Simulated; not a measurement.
All-electron atom: the dubnium ion Db10+ in [Rn] 5f9. All-electron calculation, Dirac Kohn-Sham, PBE, spin-unpolarised, spherical densities, point nucleus; open shells are shared between the two j in proportion to 2j + 1. Program: a radial shooting solver on a logarithmic mesh with Libxc functionals.

Unscreened Slater integrals over Kohn-Sham orbitals (hartree). Large and small components are both included. Empty in this configuration: 6d3/2.

integral            value
F0(6p3/2,6p3/2)   0.70936
F2(6p3/2,6p3/2)   0.39264
F0(6p3/2,5f7/2)   0.82153
F2(6p3/2,5f7/2)   0.34228
G2(6p3/2,5f7/2)   0.16069
G4(6p3/2,5f7/2)   0.13117
F0(6p3/2,5f5/2)   0.82489
F2(6p3/2,5f5/2)   0.33827
G2(6p3/2,5f5/2)   0.15295
G4(6p3/2,5f5/2)   0.12591
F0(6p3/2,6p1/2)   0.75402
G2(6p3/2,6p1/2)   0.37311
F0(6p3/2,6d3/2)   0.65461
F2(6p3/2,6d3/2)   0.35236
G1(6p3/2,6d3/2)   0.43123
G3(6p3/2,6d3/2)   0.27636
F0(5f7/2,5f7/2)    1.1107
F2(5f7/2,5f7/2)   0.57071
F4(5f7/2,5f7/2)   0.38163
F6(5f7/2,5f7/2)   0.28394
F0(5f7/2,5f5/2)    1.1209
F2(5f7/2,5f5/2)   0.57547
F4(5f7/2,5f5/2)   0.38476
G2(5f7/2,5f5/2)   0.57408
G4(5f7/2,5f5/2)   0.38398
G6(5f7/2,5f5/2)   0.28571
F0(5f7/2,6p1/2)   0.91213
G4(5f7/2,6p1/2)   0.20012
F0(5f7/2,6d3/2)   0.73272
F2(5f7/2,6d3/2)   0.26844
G3(5f7/2,6d3/2)  0.095748
G5(5f7/2,6d3/2)  0.078063
F0(5f5/2,5f5/2)    1.1315
F2(5f5/2,5f5/2)   0.58077
F4(5f5/2,5f5/2)   0.38838
F0(5f5/2,6p1/2)   0.91685
G2(5f5/2,6p1/2)   0.25098
F0(5f5/2,6d3/2)   0.73514
F2(5f5/2,6d3/2)   0.26454
G1(5f5/2,6d3/2)  0.099115
G3(5f5/2,6d3/2)  0.091647
F0(6p1/2,6p1/2)   0.81497
F0(6p1/2,6d3/2)   0.68569
G1(6p1/2,6d3/2)   0.34407
F0(6d3/2,6d3/2)   0.61377
F2(6d3/2,6d3/2)   0.33769

Timing: the calculation behind this took 0.25 s of wall time on one thread (processor not recorded).
